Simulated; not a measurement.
A set of 12 reactions (carbene extrusion), with CCSD(T)/CBS values in kJ/mol:

```tsv
reaction	ΔE
`C[S][Ge][Cl]` → `[CH2]` (triplet) + `[SH][Ge][Cl]`	428.3
`BC(F)Br` → `BBr` + `[CH]F`	280.9
`O[SiH2][SiH2]CCl` → `[CH2]` (triplet) + `O[SiH2][SiH2]Cl`	305.4
`NC[SiH2]P` → `[CH2]` (triplet) + `N[SiH2]P`	339.4
`CCC(C)O` → `[CH2]` (triplet) + `CCCO`	452.3
`[CH3][SnH]([NH2])[Cl]` → `[CH2]` (triplet) + `[NH2][SnH2][Cl]`	469.9
`F/C=C(\[SiH3])CF` → `F/C=C/[SiH3]` + `[CH]F`	366.6
`C/C(O)=N\[SiH3]` → `[CH2]` (triplet) + `O/C=N/[SiH3]`	457.7
`OC[SiH2][SiH2]O` → `[CH2]` (triplet) + `O[SiH2][SiH2]O`	278.8
`O[Si](O)(O)CF` → `[CH2]` (triplet) + `O[Si](O)(O)F`	206.2
`CCC(C)C(C)C` → `CCCC(C)C` + `[CH2]` (triplet)	435.3
`C[Si](C)(F)C#N` → `C[SiH](F)C#N` + `[CH2]` (triplet)	492.5
```

Isolated molecules relaxed with PBE0-D4/def2-TZVP; ΔE leaves out vibrations. CCSD(T)/CBS is the MP2 limit (def2-TZVPP, def2-QZVPP) plus CCSD(T) − MP2 in def2-TZVPP, frozen cores. This one scheme is used for every species. Double bonds are as drawn, so ΔE can hold a change between cis and trans. DFT in def2-TZVPP. B3LYP here is the variant with VWN-RPA as its local correlation; programs differ in this. Triplets are unrestricted, without spin–orbit coupling. Elements past krypton have def2 core potentials. For Br, Ge, Sn outer-core shells are correlated without core-valence functions, which leaves a few kJ/mol of doubt a bond. Scalar relativity is left out up to krypton. Each species was taken in one conformer, which may not be the lowest. Close contacts that the SMILES don't draw, and that count in the energies: Br···B 2.28 Å in `BC(F)Br`.

Q: Give the mean, mean absolute and largest difference (level minus CCSD(T)/CBS, kJ/mol) for: PBE-D4, ωB97X-V, ωB97M-V, B2PLYP, PBE, r2SCAN, PBE0, B3LYP, MP2/def2-TZVPP, SCS-MP2/def2-TZVPP, CCSD(T)/def2-TZVPP, MP2/def2-QZVPP, SCS-MP2/def2-QZVPP, CCSD/CBS(def2). (Best estimate.)

A: The calculation gave: 
```json
{"level": "PBE-D4", "mean": "13.3", "mean absolute": "13.9", "largest": "39.0"}
{"level": "ωB97X-V", "mean": "10.5", "mean absolute": "10.5", "largest": "23.4"}
{"level": "ωB97M-V", "mean": "2.8", "mean absolute": "3.9", "largest": "12.2"}
{"level": "B2PLYP", "mean": "-9.5", "mean absolute": "9.8", "largest": "-15.8"}
{"level": "PBE", "mean": "6.0", "mean absolute": "9.8", "largest": "32.1"}
{"level": "r2SCAN", "mean": "-15.6", "mean absolute": "24.6", "largest": "34.2"}
{"level": "PBE0", "mean": "-1.8", "mean absolute": "10.8", "largest": "29.3"}
{"level": "B3LYP", "mean": "-16.5", "mean absolute": "16.5", "largest": "-26.7"}
{"level": "MP2/def2-TZVPP", "mean": "3.5", "mean absolute": "5.7", "largest": "22.5"}
{"level": "SCS-MP2/def2-TZVPP", "mean": "0.1", "mean absolute": "1.1", "largest": "3.7"}
{"level": "CCSD(T)/def2-TZVPP", "mean": "-10.5", "mean absolute": "10.5", "largest": "-16.1"}
{"level": "MP2/def2-QZVPP", "mean": "9.4", "mean absolute": "9.7", "largest": "25.2"}
{"level": "SCS-MP2/def2-QZVPP", "mean": "6.9", "mean absolute": "6.9", "largest": "9.3"}
{"level": "CCSD/CBS(def2)", "mean": "-11.4", "mean absolute": "11.4", "largest": "-13.9"}
```

The largest T1 diagnostic in the set is 0.018, for `[CH]F` (customary mark 0.02).

CCSD(T)/CBS is a level of theory with its own doubt, and the functionals carry their triple-zeta basis error, so these figures describe this set and don't rank the functionals.

Wall times of runs on species here (3 to 23 atoms): PBE-D4/def2-TZVPP single point (26 runs), 0.5 to 8.5 s each on 2 to 4 threads, plus one NVIDIA H100 GPU for 2 of the runs; B97M-V/def2-TZVPP single point (20 runs), 1.1 to 12 s each on 2 to 4 threads, plus one NVIDIA H100 GPU for one of the runs; wB97X-V/def2-TZVPP single point (26 runs), 0.96 to 13 s each on 2 to 4 threads, plus one NVIDIA H100 GPU for 2 of the runs; wB97M-V/def2-TZVPP single point (26 runs), 1.6 to 17 s each on 2 to 4 threads, plus one NVIDIA H100 GPU for 2 of the runs; PBE0-D4/def2-TZVP relaxation (26 runs), 2.4 s to 2.1 min each on 2 to 4 threads, plus one NVIDIA H100 GPU for 2 of the runs; PBE0-D4/def2-TZVP vibrational analysis (19 runs), 1.9 s to 3.7 min each on 2 to 4 threads. They ran on various AMD EPYC, Arm Neoverse and Intel Xeon processors (where recorded). Some hosts and some GPUs were shared with other jobs. The program was a development build.
